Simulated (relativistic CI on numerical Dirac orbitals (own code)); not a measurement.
**Radial parameters of Th⁴⁸⁺**

Method of calculation: Dirac-Coulomb-Breit CI, separate exchange-only KLI orbitals for each configuration, model QED, unscaled Slater integrals (own radial code, finite nucleus).

Slater integrals F^k, G^k are unscaled and averaged over j, outside the closed core [Ar] 3d10; ζ comes from projecting the Hamiltonian with its Breit term on Σ l·s of the shell.

- 4s2 4p6 4d6: F^2(4d,4d) = 310370, F^4(4d,4d) = 211420, ζ(4d) = 163090 cm⁻¹; <r>(4d) = 0.3216, <r^2>(4d) = 0.1184 (bohr units).
- 4s2 4p6 4d5 4f: F^2(4d,4d) = 310200, F^4(4d,4d) = 211310, ζ(4d) = 162920, F^2(4d,4f) = 313590, F^4(4d,4f) = 203400, G^1(4d,4f) = 308530, G^3(4d,4f) = 216910, G^5(4d,4f) = 160660, ζ(4f) = 33256 cm⁻¹; <r>(4d) = 0.3218, <r^2>(4d) = 0.1185, <r>(4f) = 0.2966, <r^2>(4f) = 0.09943 (bohr units).
- 4s2 4p5 4d7: ζ(4p) = 1.3566e+06, F^2(4d,4d) = 310300, F^4(4d,4d) = 211370, F^2(4p,4d) = 310440, G^1(4p,4d) = 382740, G^3(4p,4d) = 245440, ζ(4d) = 162620 cm⁻¹; <r>(4p) = 0.3209, <r^2>(4p) = 0.1169, <r>(4d) = 0.3216, <r^2>(4d) = 0.1184 (bohr units).

Give the Racah parameters of the d shell in 4s2 4p6 4d6.

B = F²/49 − 5F⁴/441 = 3937 cm⁻¹ and C = 35F⁴/441 = 16780 cm⁻¹.

Averages of the first 10 configurations, taken without configuration mixing, which lowers the lowest level and can move excited configurations by several eV; other configurations of the list can lie among them:

```
 Configuration  Parity  States  Average energy above the lowest level (eV)
   4s2 4p6 4d6    even     210                                        86.7
4s2 4p6 4d5 4f     odd    3528                                       389.3
   4s2 4p5 4d7     odd     720                                       443.0
   4s2 4p4 4d8    even     675                                       803.3
    4s 4p6 4d7    even     240                                       771.6
 4s 4p6 4d6 4f     odd    5880                                      1071.3
       4p6 4d8    even      45                                      1462.4
    4s 4p5 4d8     odd     540                                      1125.8
4s2 4p6 4d5 5s    even     504                                       888.2
4s2 4p6 4d5 5d    even    2520                                      1188.6
```

Run time: the calculation behind this needed 2.6 s on one thread (processor not recorded).
